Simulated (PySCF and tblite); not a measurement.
C₇H₈FN, numbered as in [NH2:1][CH2:2][c:3]1[cH:4][cH:5][cH:6][c:7]([F:8])[cH:9]1.

First level. Level: PBE0-D3(BJ)/pcSseg-1//GFN2-xTB, thermal terms from GFN2-xTB, symmetry numbers and mirror pairs counted. Conformers within 3 kcal/mol (GFN2-xTB free energy) were kept, 10 at most. GIAO shieldings: PBE0/pcSseg-1. Shifts are against TMS (¹H), TMS (¹³C), CFCl3 (¹⁹F), NH3 (¹⁵N) at the same level. Codes: tblite and PySCF.

It gives, at 298.15 K, with 3 conformers (largest weight 48 %): ¹H: 7.70 (H9, 1H), 7.60 (H5, 1H), 7.57 (H4, 1H), 7.21 (H6, 1H), 4.20 (H2, 2H) ppm. ¹³C: 173.5 (C7), 152.2 (C3), 135.4 (C5), 127.5 (C4), 119.7 (C9), 119.5 (C6), 51.6 (C2) ppm. ¹⁹F: -116.0 (F8) ppm. ¹⁵N: 42.5 (N1) ppm.

Second level: GFN2-xTB geometries, energies wB97X/pcseg-1 (IEF-PCM, water), shieldings LDA/pcSseg-1 (IEF-PCM, water), on up to 4 of the same conformers.

How do the averaged shifts change?


| signal | first | second | change (ppm) |
| --- | --- | --- | --- |
| H2 | 4.20 | 4.38 | 0.18 |
| H4 | 7.57 | 7.70 | 0.12 |
| H5 | 7.60 | 7.81 | 0.21 |
| H6 | 7.21 | 7.35 | 0.14 |
| H9 | 7.70 | 7.70 | 0.00 |
| C2 | 51.6 | 55.7 | 4.2 |
| C3 | 152.2 | 160.7 | 8.4 |
| C4 | 127.5 | 132.8 | 5.3 |
| C5 | 135.4 | 140.5 | 5.1 |
| C6 | 119.5 | 122.6 | 3.1 |
| C7 | 173.5 | 180.0 | 6.5 |
| C9 | 119.7 | 122.8 | 3.1 |

The largest weight becomes 40 %.

H on N, O and S are left out: they exchange, and hydrogen bonds move them by several ppm. Unscaled ¹⁹F and ¹⁵N shifts at such levels can be off by tens of ppm; differences between conformers or isomers are more reliable. Shifts are unscaled: against experiment ¹³C can be off by 15 ppm or more and ¹H by 0.8 ppm.


¹⁵N shifts are against a computed isolated NH3 molecule, about 20 ppm from the liquid.

Timing: of two timed runs behind this (inputs of 17 atoms), the shorter took 64 s of wall time and the longer 65 s, on one thread of Intel Xeon 6975P-C. The hosts were shared with other jobs, which can slow a run.
